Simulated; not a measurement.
All-electron atom: the californium ion Cf6+ in [Rn] 5f6 (the NIST ground configuration).

All-electron calculation, scalar-relativistic Kohn-Sham, PBE, spin-polarised, spherical densities, finite nucleus; open shells are filled with parallel spins first (spin-orbit coupling, left out, can overturn this in heavy ions); Fermi nuclear charge, rms radius 5.84 fm (estimated from 0.836 A^(1/3) + 0.57 fm). Program: a radial shooting solver on a logarithmic mesh with Libxc functionals.

Energy parts (eV):
total: -895395.14
kinetic: 1082407.40
electron-nucleus: -2285779.61
Hartree: 322310.07
exchange-correlation: -14332.99

Orbitals (lengths in bohr, moments of r in powers of bohr; r(90%) holds 90 % of the orbital's charge):
| orbital | occ. | eigenvalue (eV) | <1/r> | <r^2> | r(90%) |
|---|---|---|---|---|---|
| 1s up | 1 | -135572.7 | 138.0 | 0.0002180 | 0.0231 |
| 1s down | 1 | -135572.7 | 138.0 | 0.0002180 | 0.0231 |
| 2s up | 1 | -26055.29 | 32.58 | 0.003227 | 0.0815 |
| 2s down | 1 | -26055.26 | 32.58 | 0.003227 | 0.0815 |
| 2p up | 3 | -21155.52 | 26.21 | 0.002992 | 0.0809 |
| 2p down | 3 | -21155.49 | 26.21 | 0.002992 | 0.0809 |
| 3s up | 1 | -6776.497 | 11.93 | 0.02069 | 0.198 |
| 3s down | 1 | -6775.542 | 11.94 | 0.02069 | 0.198 |
| 3p up | 3 | -5435.884 | 10.16 | 0.02279 | 0.210 |
| 3p down | 3 | -5434.871 | 10.17 | 0.02278 | 0.210 |
| 3d up | 5 | -4381.787 | 9.354 | 0.01909 | 0.198 |
| 3d down | 5 | -4380.989 | 9.355 | 0.01908 | 0.198 |
| 4s up | 1 | -1853.223 | 5.230 | 0.09415 | 0.413 |
| 4s down | 1 | -1852.625 | 5.229 | 0.09417 | 0.413 |
| 4p up | 3 | -1416.166 | 4.522 | 0.1118 | 0.453 |
| 4p down | 3 | -1415.673 | 4.521 | 0.1118 | 0.453 |
| 4d up | 5 | -1014.873 | 4.081 | 0.1211 | 0.479 |
| 4d down | 5 | -1014.317 | 4.081 | 0.1210 | 0.479 |
| 4f up | 7 | -604.2156 | 3.743 | 0.1158 | 0.485 |
| 4f down | 7 | -603.3108 | 3.743 | 0.1156 | 0.485 |
| 5s up | 1 | -490.2515 | 2.409 | 0.3874 | 0.829 |
| 5s down | 1 | -487.3077 | 2.417 | 0.3855 | 0.827 |
| 5p up | 3 | -350.8340 | 2.060 | 0.4954 | 0.943 |
| 5p down | 3 | -347.0773 | 2.069 | 0.4928 | 0.940 |
| 5d up | 5 | -214.0445 | 1.741 | 0.6603 | 1.10 |
| 5d down | 5 | -209.6985 | 1.747 | 0.6582 | 1.10 |
| 5f up | 6 | -86.5878 | 1.285 | 1.186 | 1.54 |
| 5f down | 0 | -82.2939 | 1.275 | 1.220 | 1.57 |
| 6s up | 1 | -134.9576 | 1.085 | 1.680 | 1.73 |
| 6s down | 1 | -131.3674 | 1.073 | 1.711 | 1.74 |
| 6p up | 3 | -97.2336 | 0.8914 | 2.378 | 2.06 |
| 6p down | 3 | -94.6692 | 0.8763 | 2.439 | 2.09 |

The highest occupied level is 5f up at -86.588 eV. The electron density at the nucleus is 1.149e+07 e/bohr^3 (large components only). Summed over all electrons, <r^2> = 39.37 bohr^2, which gives a Langevin (diamagnetic) susceptibility term of -31.2 x 10^-6 cm^3/mol. For comparison, the ionisation energy in NIST's Atomic Spectra Database is 91 eV (theoretical). In exact Kohn-Sham theory the highest level is minus the ionisation energy, but local and semilocal functionals leave it too shallow, through self-interaction and a potential that decays too fast; potentials with the right tail come closer. The spin density at the nucleus is -20.5 e/bohr^3 (1s 0.1, 2s -4.2, 3s -31.2, 4s 29.4, 5s -107.4, 6s 92.9). The density falls to 0.001 e/bohr^3 at r = 2.99 bohr.

Cost: the run behind this took 0.43 s of wall time on one thread (processor not recorded).
